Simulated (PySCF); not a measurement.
Finite-field polarisability of Ti⁺ (titanium, charge +1)

[Ar] 3d2 4s1, high-spin 4F determinant. Calculation: PySCF 2.14, in dyall-av2z (16s12p7d2f, 101 functions); the non-relativistic Hamiltonian (point nucleus). Frozen: [Ar]. Energy changes in a uniform field (μhartree):

| axis | F (au) | HF | MP2 | CCSD | CCSD(T) |
| --- | --- | --- | --- | --- | --- |
| x | 0.0018 | -104.380 | -99.931 | -99.726 | -99.724 |
| x | 0.0036 | -417.544 | -399.858 | -399.269 | -399.287 |
| y | 0.0018 | -104.380 | -99.931 | -99.726 | -99.724 |
| y | 0.0036 | -417.544 | -399.858 | -399.269 | -399.287 |
| z | 0.0018 | -104.354 | -99.900 | -99.675 | -99.672 |
| z | 0.0036 | -417.133 | -399.375 | -398.465 | -398.451 |

Problem. Derive α along x at CCSD(T) from the two fields.

Solution. With ΔE = −αF²/2 − γF⁴/24, α = −(16 ΔE(F) − ΔE(2F))/(6F²) = 61.54 bohr³.

Problem. And the mean polarisability at each level?

Solution. HF 64.43, MP2 61.68, CCSD 61.54, CCSD(T) 61.54 bohr³.

A double-zeta set is small for polarisabilities.
